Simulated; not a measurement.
Reactions of `[CH3][Zn][CH2]F`.

Gas-phase electronic energies from the program, PBE0-D4/def2-TZVP geometries. CCSD(T)/CBS adds triple-zeta CCSD(T) − MP2 to the extrapolated MP2 energy (def2 sets, frozen cores). This one scheme is used for every species. Functionals use def2-TZVPP. For Br, Se outer-core shells are correlated without core-valence functions, which leaves a few kJ/mol of doubt a bond. Scalar relativity is left out up to krypton. Each species was taken in one conformer, which may not be the lowest. Close contacts that the SMILES don't draw, and that count in the energies: F···B 1.84 Å in `B[SiH2][SiH2]CF`; Cl···Zn 2.90 Å in `[CH3][Zn][S][Si](Cl)(Cl)Cl`; Al···F 2.00 Å in `FC[S][AlH2]`.

| reaction | ωB97M-V (eV) | ωB97X-V (eV) | MP2/CBS(def2) (eV) | CCSD(T)/CBS(def2) (eV) |
| --- | --- | --- | --- | --- |
| `[CH3][Zn][CH2]F` + `B[SiH2][SiH3]` → `B[SiH2][SiH2]CF` + `[CH3][ZnH]` | -0.32 | -0.26 | -0.21 | -0.21 |
| `[CH3][Zn][CH2]F` + `[AlH2][NH][SiH2]Cl` → `[CH3][AlH][NH][SiH2]Cl` + `F[CH2][ZnH]` | -0.19 | -0.17 | -0.09 | -0.13 |
| `[CH3][Zn][CH2]F` + `FC(F)(F)[SeH]` → `[CH3][Zn][Se]C(F)(F)F` + fluoromethane | -1.62 | -1.62 | -1.73 | -1.70 |
| `[CH3][Zn][CH2]F` + `C=CS[Si](Cl)(Cl)Cl` → `[CH3][Zn][S][Si](Cl)(Cl)Cl` + `C=CCF` | -1.94 | -1.94 | -1.98 | -1.98 |
| `[CH3][Zn][CH2]F` + `[AlH2][SH]` → `FC[S][AlH2]` + `[CH3][ZnH]` | 0.03 | 0.04 | 0.08 | 0.09 |
| `[CH3][Zn][CH2]F` + `CC[Si]O` → `CC[Si]OC` + `F[CH2][ZnH]` | 0.89 | 0.84 | 1.06 | 0.96 |
| `[CH3][Zn][CH2]F` + `OB(F)Br` → `[CH3][Zn][Br]` + `OB(F)CF` | -1.38 | -1.40 | -1.37 | -1.42 |
| `[CH3][Zn][CH2]F` + HBr → `[CH3][Zn][Br]` + fluoromethane | -2.03 | -2.05 | -2.13 | -2.10 |
| `[CH3][Zn][CH2]F` + `CC(F)OC=N` → `[CH3][Zn][O]C=N` + `CC(F)CF` | -1.08 | -1.10 | -1.21 | -1.18 |
| `[CH3][Zn][CH2]F` + `N[SiH](F)Cl` → `[CH3][Zn][NH2]` + `FC[SiH](F)Cl` | 0.40 | 0.37 | 0.34 | 0.35 |

Largest T1 diagnostic: 0.016, for `[CH3][Zn][O]C=N`.

Wall-clock times of runs on species here (2 to 13 atoms): PBE0-D4/def2-TZVPP single point (27 runs), 0.5 to 14 s each on 2 to 4 threads, plus one NVIDIA H100 GPU for 2 of the runs; PBE0-D4/def2-TZVP vibrational analysis (21 runs), 3.5 s to 3.2 min each on 2 to 4 threads, plus one NVIDIA H100 GPU for 2 of the runs. They ran on various AMD EPYC, Arm Neoverse and Intel Xeon processors (where recorded). Some hosts and some GPUs were shared with other jobs. The program was a development build.
